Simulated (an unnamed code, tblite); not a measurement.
Cost and result up the ladder for Rh(trop)3 (C₂₁H₁₅O₆Rh) (43 atoms). The state is a singlet with charge 0. Geometry: r2SCAN-D4/def2-SVP.

```xyz
43

Rh   -0.0022    0.0032   -0.0011
O    -1.3066   -1.5113    0.1573
C    -2.2527   -1.2856    1.0048
C    -3.2319   -2.2891    1.1849
C    -4.3441   -2.3327    2.0214
C    -4.8185   -1.3819    2.9309
C    -4.2552   -0.1319    3.2072
C    -3.1201    0.4722    2.6731
C    -2.2041    0.0141    1.6987
O    -1.2281    0.7932    1.3749
H    -3.0523   -3.1616    0.5478
H    -4.9328   -3.2543    1.9508
H    -5.7255   -1.6434    3.4843
H    -4.7817    0.4684    3.9577
H    -2.8646    1.4703    3.0445
O     1.1004   -0.8327   -1.4521
C     0.6547   -0.5900   -2.6382
C     1.3709   -1.1215   -3.7349
C     1.1283   -1.0393   -5.1035
C     0.0950   -0.3962   -5.7928
C    -0.9588    0.3336   -5.2333
C    -1.2464    0.6033   -3.8979
C    -0.5686    0.2290   -2.7152
O    -1.0531    0.6312   -1.5892
H     2.2535   -1.6872   -3.4179
H     1.8621   -1.5593   -5.7295
H     0.1131   -0.4718   -6.8842
H    -1.6703    0.7608   -5.9490
H    -2.1375    1.2056   -3.6913
O     1.1740   -0.5903    1.5100
C     2.1434    0.2249    1.7550
C     3.0252   -0.0958    2.8122
C     4.1476    0.5734    3.2930
C     4.7281    1.7715    2.8640
C     4.2877    2.5888    1.8178
C     3.2004    2.4337    0.9620
C     2.2204    1.4174    0.8917
O     1.3011    1.5270   -0.0067
H     2.7515   -1.0322    3.3098
H     4.6466    0.0814    4.1355
H     5.6200    2.1042    3.4033
H     4.8850    3.4899    1.6386
H     3.0459    3.2108    0.2059
```

The unnamed code on 2 threads of AMD EPYC 7R13 on a shared host and a share (18 GiB) of an NVIDIA H100 80GB HBM3; xTB runs through tblite. Times are rough, summed over both states, and most runs start from the orbitals of an earlier one. No level here is sound enough to serve as a yardstick. The other state is a triplet at its own geometry.

In the def2 sets Rh takes a core potential; there is no spin–orbit coupling. The xTB rows come from tblite. B3LYP takes the VWN-RPA correlation. Correlated methods freeze 27 core orbitals; core or outer-core shells of Rh are correlated, in sets that lack core-valence functions. The rows differ in basis, and correlated rows in double-zeta sets carry the largest basis error. Single mean-field runs in def2-TZVP are fitted with def2-universal-jkfit.

Run but left out: HF/def2-SVP, MP2/def2-SVP (singlet: restricted singlet, unstable towards broken spin symmetry).

Correlated methods converge slowly with the basis, most of all in double-zeta sets.

xTB has no spin-polarisation term.

```json
{"level": "GFN2-xTB", "functions": "132"}
{"level": "GFN1-xTB", "functions": "147"}
{"level": "BLYP-D4/def2-TZVP", "functions": "967", "wall time": "22 s"}
{"level": "B3LYP-D4/def2-TZVP", "functions": "967", "wall time": "26 s"}
{"level": "PBE-D4/def2-TZVP", "functions": "967", "wall time": "26 s"}
{"level": "PBE0-D4/def2-TZVP (with forces)", "functions": "967", "wall time": "28 s"}
{"level": "RPA@PBE/def2-SVP", "functions": "484", "wall time": "30 s"}
{"level": "r2SCAN0-D4/def2-TZVP", "functions": "967", "wall time": "36 s"}
{"level": "r2SCAN-D4/def2-TZVP (with forces)", "functions": "967", "wall time": "38 s"}
```

(1) Estimate what each level gives for the triplet − singlet (eV).

Results:

(1) 
```tsv
level	triplet − singlet (eV)	remarks
GFN2-xTB	2.06	–
GFN1-xTB	2.27	–
BLYP-D4/def2-TZVP	1.85	restricted SCF unstable in HF (singlet)
B3LYP-D4/def2-TZVP	1.94	restricted SCF unstable in HF (singlet)
PBE-D4/def2-TZVP	1.83	restricted SCF unstable in HF (singlet)
PBE0-D4/def2-TZVP (with forces)	1.89	restricted SCF unstable in HF (singlet)
RPA@PBE/def2-SVP	2.01	–
r2SCAN0-D4/def2-TZVP	1.77	restricted SCF unstable in HF (singlet), spin-contaminated (⟨S²⟩ 2.14) (triplet)
r2SCAN-D4/def2-TZVP (with forces)	1.78	restricted SCF unstable in HF (singlet)
```
